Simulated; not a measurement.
The californium ion Cf90+, configuration [He] 2s2 2p4. All-electron calculation, scalar-relativistic Kohn-Sham, BLYP, spin-polarised, spherical densities, finite nucleus; open shells are filled with parallel spins first (spin-orbit coupling, left out, can overturn this in heavy ions); Fermi nuclear charge, rms radius 5.84 fm (estimated from 0.836 A^(1/3) + 0.57 fm). Program: a radial shooting solver on a logarithmic mesh with Libxc functionals.

Unscreened Slater integrals over Kohn-Sham orbitals (hartree). They are taken over the spin-up orbitals.

integral,value
"F0(2p,2p)",18.991
"F2(2p,2p)",8.9178
"F0(2p,2s)",18.218
"G1(2p,2s)",10.647
"F0(2p,1s)",26.054
"G1(2p,1s)",4.9086
"F0(2s,2s)",17.803
"F0(2s,1s)",25.610
"G0(2s,1s)",2.8650
"F0(1s,1s)",78.014

Derived for the open shells (J is the average intra-shell exchange parameter used in DFT+U). 2p: J = F2/5 = 1.784 hartree.

The run behind this took 0.11 s of wall time on one thread (processor not recorded).
